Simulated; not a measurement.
Consider the ligand exchange at the Si–O bond: `[OH][GeH]([OH])[O][SiH3]` + `BNC` → `BN(C)[SiH3]` + `[OH][GeH]([OH])[OH]`.

Gas-phase electronic energies from the program, PBE0-D4/def2-TZVP geometries. CBS: MP2 limit from def2 TZ/QZ plus the TZ coupled-cluster correction, frozen cores. DFT in def2-TZVPP. For Ge outer-core shells are correlated without core-valence functions, which leaves a few kJ/mol of doubt a bond. Scalar relativity is left out up to krypton. One conformer a species, not always the lowest.

| species | r2SCAN energy (Eh) |
| --- | --- |
| `[OH][GeH]([OH])[O][SiH3]` | -2595.86723 |
| `BNC` | -121.30861 |
| `BN(C)[SiH3]` | -411.99528 |
| `[OH][GeH]([OH])[OH]` | -2305.15485 |

**Question.** Work out ΔE.

**Answer.** ΔE = (-411.99528) + (-2305.15485) − (-2595.86723) − (-121.30861) = 0.02571 Eh = +67.5 kJ/mol. CCSD(T)/CBS gives +65.1 kJ/mol.

Largest T1 diagnostic among the species: 0.012.

In def2-TZVPP, CCSD(T) changes the Hartree–Fock value by −16.6 kJ/mol (the triples alone add −2.4 kJ/mol) and MP2 changes it by −18.5 kJ/mol.

Wall times of runs on species here (8 to 12 atoms): PBE0-D4/def2-TZVPP single point (4 runs), 0.85 to 6 s each; PBE0-D4/def2-TZVP vibrational analysis (3 runs), 28 s to 3.8 min each. They ran on 2 to 4 threads of AMD EPYC 7R13 or Arm Neoverse V2 (where recorded). Some hosts were shared, and the program was a development build.
